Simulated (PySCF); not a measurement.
C3H9SSi, SMILES C[Si](C)(C)[S] (connectivity only; charge and spin as stated), charge -1, multiplicity 1. Atoms are numbered in the order given.

```xyz
14

C     -1.5123     0.8731    -0.9739
Si     0.0000     0.0000    -0.1830
C      1.5123     0.8731    -0.9739
C      0.0000    -1.7462    -0.9739
S      0.0000     0.0000     1.8899
H     -1.4687     0.8479    -2.0773
H     -2.4464     0.3865    -0.6523
H     -1.5579     1.9254    -0.6523
H      2.4464     0.3865    -0.6523
H      1.4687     0.8479    -2.0773
H      1.5579     1.9254    -0.6523
H      0.0000    -1.6959    -2.0773
H     -0.8885    -2.3119    -0.6523
H      0.8885    -2.3119    -0.6523
```
Charge -1, spin multiplicity 1.

Geometry optimised at B3LYP-D3(BJ)/def2-SVPD. The spin state was assumed, not searched. The isomer is the one that the SMILES or the coordinates give; other isomers of the formula were not compared.

Level of theory: PBE/def2-SVPD in PySCF.

Mulliken values depend strongly on the basis, most of all with diffuse functions as here. Atomic charges (e):

```tsv
atom	Mulliken	meta-Löwdin	IAO
C1	0.29	-0.57	-0.72
Si2	-0.12	0.77	0.92
C3	0.29	-0.57	-0.72
C4	0.29	-0.57	-0.72
S5	-1.14	-0.88	-0.90
H6	-0.04	0.08	0.11
H7	-0.08	0.10	0.13
H8	-0.08	0.10	0.13
H9	-0.08	0.10	0.13
H10	-0.04	0.08	0.11
H11	-0.08	0.10	0.13
H12	-0.04	0.08	0.11
H13	-0.08	0.10	0.13
H14	-0.08	0.10	0.13
```
